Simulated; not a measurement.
Trial structure: Ge3H5, drawn as [H]/[Ge]=[GeH]\[GeH3].

```xyz
8

Ge     0.6745    -0.9850    -0.5556
Ge     2.6415     0.2687    -0.0498
Ge    -1.3260     0.1782    -0.0855
H      0.9482    -2.3773     0.2844
H      2.4763     1.5338     0.4610
H     -1.1212     1.6806    -0.3357
H     -1.8503    -0.0142     1.3656
H     -2.4429    -0.2847    -1.0844
```
Charge 0, spin multiplicity 2.

Calculation: PBE0/def2-TZVP, unrestricted.

After 18 energy evaluations the energy has fallen by 120.4 kJ/mol and the intended bonds are there. The end point (C1, close to Cs): minimum.

Final geometry:
```xyz
8

Ge     0.8407    -0.8176     0.0247
Ge     3.0569     0.1349    -0.0301
Ge    -1.3712     0.2020    -0.0005
H      0.6511    -2.3584     0.0692
H      2.3787     1.5796    -0.0477
H     -1.2356     1.7297    -0.0755
H     -2.1455    -0.1746     1.2761
H     -2.1749    -0.2955    -1.2160
```

Another start of this set ends 18.03 kJ/mol lower at this level ([GeH]1[GeH2][GeH2]1; Cs). At the end point <S²> = 0.75. Bonds are judged by distance (1.2 times the sum of covalent radii, 1.32 for bridging hydrogen, 1.5 where pieces are held stiffly; atoms across a flat four-ring of two O, N, S or halogen bridges, and doubly bridged s-block atoms, are not joined).

The first relaxation and Hessian took roughly 18 core-minutes.
